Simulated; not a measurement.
Polarisability of the rutherfordium ion Rf+, [Rn] 5f14 6d1 7s2, at imaginary frequency. All-electron calculation, scalar-relativistic Kohn-Sham, PBE, spin-unpolarised, spherical densities, finite nucleus; Fermi nuclear charge, rms radius 5.95 fm (estimated from 0.836 A^(1/3) + 0.57 fm). Program: a radial shooting solver on a logarithmic mesh with Libxc functionals. Response by self-consistent Sternheimer equations with the Hartree and adiabatic LDA kernel, the relativistic mass of each level held fixed and spin-orbit coupling left out.

w (hartree),alpha1(iw) (bohr^3)
0.00266,45.93
0.0143,45.77
0.0360,44.88
0.0697,42.40
0.118,37.67
0.186,30.87
0.280,23.18
0.413,16.20
0.605,10.85
0.892,7.098
1.35,4.513
2.12,2.685
3.59,1.396
6.94,0.5539
17.5,0.1254

Static values: alpha1 = 45.94 bohr^3 (6.807 angstrom^3; uncoupled 82.86). C6 = 482.2, triple-dipole C9 = 15040 atomic units. One-pole (London) frequency 4 C6 / (3 alpha1^2) = 0.305 hartree, against 0.345 for minus the highest occupied eigenvalue.

The run behind this took 1.2 s on one thread (processor not recorded).
